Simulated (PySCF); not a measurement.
Results of a calculation; reference values are marked as such.
# Si3GeH9

Si3GeH9 is a small molecule (built as: Ge site whose three back bonds go to SiH3, SiH3, SiH3), neutral, doublet. The structure, one conformer, was relaxed in the gas phase by PBE0-D3(BJ)/def2-SVP. No frequency run checks that it is a minimum.

SMILES: [SiH3][Ge]([SiH3])[SiH3]

Coordinates in Å:
```
Ge1    -0.095   -0.109   -0.560
Si2    -2.089   -0.835    0.508
Si3     1.834   -1.398   -0.051
Si4     0.223    2.244   -0.490
H5     -3.239   -0.009    0.028
H6     -1.987   -0.694    1.996
H7     -2.347   -2.272    0.185
H8      2.999   -0.884   -0.833
H9      1.590   -2.828   -0.415
H10     2.168   -1.329    1.407
H11     0.424    2.726    0.913
H12    -0.985    2.921   -1.056
H13     1.422    2.618   -1.301
```

EPR values by unrestricted B3LYP, IGLO-III on Si, def2-TZVP-core on Ge, pcH-1 on H (-core: s and p functions uncontracted, three tight s functions added).

Q: Predict g and the largest hyperfine couplings. Where does the spin sit?

A: g = 2.0021, 2.0368, 2.0370. The spin sits on Ge1 (89 %, bonded to 3 Si) by Mulliken populations.
| atom | isotope | isotropic (MHz) | dipolar, principal values (MHz) |
| --- | --- | --- | --- |
| Ge1 | 73Ge | -97.4 | -66.2, 33.1, 33.1 |
| H11 | 1H | 69.1 | -2.2, -0.2, 2.4 |
| H10 | 1H | 68.3 | -2.2, -0.2, 2.4 |
| H6 | 1H | 67.7 | -2.2, -0.2, 2.5 |
| Si3 | 29Si | -1.4 | -4.4, 0.9, 3.5 |
| H9 | 1H | 2.2 | -2.1, -1.0, 3.2 |

Q: How do the isotropic couplings move with BHandHLYP?

A: Ge1 -97.4 to -114.3 MHz, H11 69.1 to 65.8 MHz, H10 68.3 to 65.1 MHz, H6 67.7 to 64.5 MHz.

Hyperfine couplings lack scalar relativity, which matters from Cu on.

The 2 runs behind this took 6 min in all, one thread each of Arm Neoverse V1 on a shared host, launched as `OMP_NUM_THREADS=1 python cluster_run.py task.json out`.
